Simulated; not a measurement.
A geometry optimisation was started from the structure below. [YF3]+ (intended: bonds Y1–F2, Y1–F3, Y1–F4), every atom displaced at random, sigma 0.10 A.

```xyz
4

Y     -0.0109    -0.1699    -0.1378
F     -1.4728    -0.9587     0.0628
F     -0.0282     1.6633    -0.6620
F      1.5120    -0.5348     0.7369
```
Charge +1, spin multiplicity 2.

**Question.** Does this structure survive relaxation with PBE0/def2-TZVP with def2 ECPs, unrestricted as run, and what comes out?

**Answer.** After 30 energy evaluations the energy has fallen by 268.6 kJ/mol and the intended bonds are there. The end point (Cs): minimum.

Final geometry:
Bonds (Å): Y1–F2 2.089, Y1–F3 2.089, Y1–F4 1.902; angles (°): F2–Y1–F3 56.6, F2–Y1–F4 113.8, F3–Y1–F4 113.9.

At the end point <S²> = 0.76. Spin–orbit coupling is left out, which matters for heavy atoms. The multiplicity was held at 2; other spin states were not compared, and one may lie lower. Bonds are judged by distance (1.2 times the sum of covalent radii, 1.32 for bridging hydrogen, 1.5 where pieces are held stiffly; atoms across a flat four-ring of two O, N, S or halogen bridges, and doubly bridged s-block atoms, are not joined).
